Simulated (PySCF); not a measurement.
## Assigning NMR signals

Geometry (Å), atoms numbered from 1 in this order:
```xyz
22

C    -3.198   -0.332    0.506
C    -1.813   -0.774    0.060
O    -0.929    0.296    0.289
C     0.405    0.149    0.009
C     1.098    1.295   -0.010
Si    0.180    2.909    0.265
Si    1.160   -1.569   -0.226
C     3.027   -1.403   -0.576
Cl    3.262   -0.606   -2.154
H    -3.918   -1.125    0.328
H    -3.184   -0.089    1.565
H    -3.495    0.556   -0.047
H    -1.822   -1.035   -1.007
H    -1.494   -1.662    0.625
H     2.160    1.266   -0.186
H    -0.426    2.923    1.599
H    -0.859    3.075   -0.754
H     1.154    4.002    0.158
H     1.042   -2.379    0.998
H     0.571   -2.293   -1.358
H     3.561   -0.811    0.162
H     3.507   -2.375   -0.646
```

- structure optimised with GFN2-xTB
- shielding tensors at PBE0/pcSseg-1 (GIAO)
- program: PySCF 2.14.0 with density-fitted response routines
- no solvent model, one computed conformer, rapidly exchanging positions averaged, relativity neglected

Scale: TMS for 13C (186.93 ppm), 1H (31.72 ppm) (reference shieldings calculated alike).

(1) Assign these signals to the numbered atoms. 13C{1H} NMR (computed): δ 174.2, 119.3, 67.3, 28.5, 17.8.

(2) Assign these signals to the numbered atoms. 1H NMR (500 MHz, computed): δ 5.68 (q, 1H), 4.75 (t, 2H), 4.10 (d, 3H), 4.06 (q, 2H), 3.11 (t, 2H), 1.46 (t, 3H).

## Answers

(1) 
174.2 → C4, alkene carbon bearing oxygen: an sp2 carbon further deshielded by the attached heteroatom
119.3 → C5, β carbon of an enol-ether or enamine type C=C
67.3 → C2, sp3 CH2 bonded to O: deshielded by the electronegative neighbour
28.5 → C8, sp3 CH2 bonded to Cl and Si: the inductive effect lowers its shielding
17.8 → C1, methyl carbon: a saturated carbon with 1 carbon neighbour and no heteroatom attached

(2) 
5.68 → H15, hydrogen on a β carbon of an enol-ether or enamine type C=C: attached to an sp2 carbon and in the plane of the double bond
4.75 → H19/H20, hydrogen on a silicon bonded to 2 C
4.10 → H16/H17/H18, hydrogen on a silicon bonded to C
4.06 → H13/H14, hydrogen on an sp3 CH2 bonded to O: its carbon carries O, which withdraws density
3.11 → H21/H22, hydrogen on an sp3 CH2 bonded to Cl and Si: its carbon carries Cl, which withdraws density
1.46 → H10/H11/H12, hydrogen on a methyl carbon

H16/H17/H18 and H13/H14 lie closer than the usual error of such a calculation, so a measured spectrum could show them in the other order.

Carbons that carry Cl, above all several Cl atoms, come out too deshielded, partly because spin–orbit coupling is missing. Shifts are as computed. Against solution values, carbons near 30 ppm lie about +3 ppm off and those near 130 ppm about +5 ppm; carbons on Cl a further +6 ppm. Of 1211 compounds with measured shifts, 218 miss one by over three times the rms of a fit or turn the order of signals round; such compounds aren't used in these exercises. Multiplicities follow the n + 1 count of equivalent neighbours, as no J values were calculated; m marks all less simple cases, F and P coupling included.

The PBE0/pcSseg-1 NMR shielding run behind this (22 atoms in its input) took 1.9 min on one thread of Arm Neoverse N1, with a peak memory of 1 GiB. The host was shared with other jobs.
